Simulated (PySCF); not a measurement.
**Vertical ionisation of several complexes**

Computed with PySCF 2.14.0, PBE, def2-SVP on the ligands and scalar-relativistic core potentials on the metal (def2; Stuttgart 1997 for actinides; CRENBL for Ra), no spin-orbit coupling, vacuum. One electron is taken off at the relaxed geometry; the lower of the one or two spin states computed is given. Charges are Mulliken's.

The compounds:

```csv
compound,state,point group,M–first ligand (Å)
[BiF3]2+,singlet,C2v,2.002
[Ra(H2O)3]2+,singlet,D3,2.740
[Pb(NH2)2]2+,singlet,C2,2.206
[OsO2(OH)2]2+,singlet,C2,1.679
```

Q: Order them by vertical ionisation energy, lowest first.
A. [Pb(NH2)2]2+
B. [OsO2(OH)2]2+
C. [BiF3]2+
D. [Ra(H2O)3]2+

A: D (18.84 eV), A (21.34 eV), B (25.17 eV), C (27.51 eV).

Q: What are the other results?

A: 
| compound | ionisation energy (eV) | −ε(HOMO) (eV) | state after | change of charge on M (e) | spin on M after (e) |
| --- | --- | --- | --- | --- | --- |
| [BiF3]2+ | 27.51 | 23.66 | doublet | 0.28 | -0.07 |
| [Ra(H2O)3]2+ | 18.84 | 15.93 | doublet | 0.14 | -0.01 |
| [Pb(NH2)2]2+ | 21.34 | 18.39 | doublet | 0.32 | -0.21 |
| [OsO2(OH)2]2+ | 25.17 | 21.64 | doublet | 0.15 | -0.18 |

One start shape was tried for each compound. Distances are means of the shortest metal–ligand contacts. Open shells may have lower solutions than those found. Not shown here to be minima: [Ra(H2O)3]2+.

Timing: 12 timed runs behind this (inputs of 4 to 10 atoms) took 1.8 s to 2.8 min of wall time each (median 22 s), on 2 threads of Arm Neoverse N1 or Arm Neoverse V1. The hosts were shared, so the times are rough.
